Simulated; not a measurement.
Results of a calculation; reference values are marked as such.
All-electron atom: F0.25+ in [He] 2s2 2p(up 3, down 1.75) (fractional occupations, a model configuration). Code: a radial shooting solver on a logarithmic mesh with Libxc functionals. Model: non-relativistic Kohn-Sham, TPSS, spin-polarised, spherical densities, point nucleus; meta-GGA in the generalised Kohn-Sham scheme.

Radial electron density D(r) = 4 pi r^2 rho(r):

```
   r/bohr * D(r) (the largest magnitude, 9.72, reaches the edge; | marks zero)
  0.01431 |    *
  0.01775 |      *
  0.02186 |         *
  0.02691 |             *
   0.0334 |                   *
  0.04113 |                         *
  0.05063 |                                *
  0.06284 |                                        *
  0.07737 |                                               *
  0.09526 |                                                    *
   0.1182 |                                                      *
   0.1456 |                                                   *
   0.1792 |                                            *
   0.2224 |                                   *
   0.2739 |                           *
   0.3372 |                      *
   0.4185 |                        *
   0.5152 |                             *
   0.6344 |                                 *
    0.781 |                                 *
   0.9694 |                             *
    1.193 |                     *
    1.469 |             *
    1.824 |      *
    2.245 |  *
    2.765 |*
    3.431 *
    4.224 *
```

D(r) has 2 maxima, at r = 0.115, 0.721 bohr, and minima at 0.357 bohr, inside which lie 2.21 electrons.

The calculation behind this took 0.14 s (wall time) on one thread (processor not recorded).
